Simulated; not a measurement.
The numbers below are computed, except where a source is named.
Bk81+, 16 electrons, occupied as [Ne] 3s2 3p4.

Code: a radial shooting solver on a logarithmic mesh with Libxc functionals. Model: Dirac Kohn-Sham, revPBE, spin-unpolarised, spherical densities, finite nucleus; open shells fill j = l - 1/2 first; Fermi nuclear charge, rms radius 5.82 fm (estimated from 0.836 A^(1/3) + 0.57 fm).

Energy parts (eV):
| part | energy |
|---|---|
| total | -637734.42 |
| kinetic | 855294.00 |
| electron-nucleus | -1537479.01 |
| Hartree | 51214.77 |
| exchange-correlation | -6764.18 |

Orbitals (lengths in bohr, moments of r in powers of bohr; r(90%) holds 90 % of the orbital's charge):
[
 {"orbital": "1s1/2", "occ.": "2", "eigenvalue (eV)": "-139429.9", "r(90%)": "0.0235", "<1/r>": "135.1", "small-component weight": "1.44e-01"},
 {"orbital": "2s1/2", "occ.": "2", "eigenvalue (eV)": "-32561.36", "r(90%)": "0.0819", "<1/r>": "34.91", "small-component weight": "3.49e-02"},
 {"orbital": "2p1/2", "occ.": "2", "eigenvalue (eV)": "-31828.64", "r(90%)": "0.0705", "<1/r>": "34.86", "small-component weight": "3.50e-02"},
 {"orbital": "2p3/2", "occ.": "4", "eigenvalue (eV)": "-26739.01", "r(90%)": "0.0844", "<1/r>": "24.49", "small-component weight": "2.91e-02"},
 {"orbital": "3s1/2", "occ.": "2", "eigenvalue (eV)": "-12955.54", "r(90%)": "0.188", "<1/r>": "13.52", "small-component weight": "1.36e-02"},
 {"orbital": "3p1/2", "occ.": "2", "eigenvalue (eV)": "-12680.43", "r(90%)": "0.179", "<1/r>": "13.44", "small-component weight": "1.35e-02"},
 {"orbital": "3p3/2", "occ.": "2", "eigenvalue (eV)": "-11303.05", "r(90%)": "0.201", "<1/r>": "10.58", "small-component weight": "1.20e-02"},
 {"orbital": "3d3/2", "occ.": "0", "eigenvalue (eV)": "-10962.19", "r(90%)": "0.175", "<1/r>": "10.42", "small-component weight": "1.17e-02"},
 {"orbital": "3d5/2", "occ.": "0", "eigenvalue (eV)": "-10670.72", "r(90%)": "0.181", "<1/r>": "9.878", "small-component weight": "1.13e-02"},
 {"orbital": "4s1/2", "occ.": "0", "eigenvalue (eV)": "-6830.964", "r(90%)": "0.343", "<1/r>": "6.921", "small-component weight": "7.02e-03"}
]

The highest occupied level is 3p3/2 at -11303.0 eV. For comparison, the ionisation energy in NIST's Atomic Spectra Database is 11380 eV (theoretical). In exact Kohn-Sham theory the highest level is minus the ionisation energy, but local and semilocal functionals leave it too shallow, through self-interaction and a potential that decays too fast; potentials with the right tail come closer. The electron density at the nucleus is 9.407e+06 e/bohr^3. Summed over all electrons, <r^2> = 0.1374 bohr^2, which gives a Langevin (diamagnetic) susceptibility term of -0.109 x 10^-6 cm^3/mol.

Beside tabulated values, note that spin-unpolarised runs miss the spin-polarisation part of the exchange energy of open shells.

Timing: the calculation behind this took 0.05 s of wall time on one thread (processor not recorded).
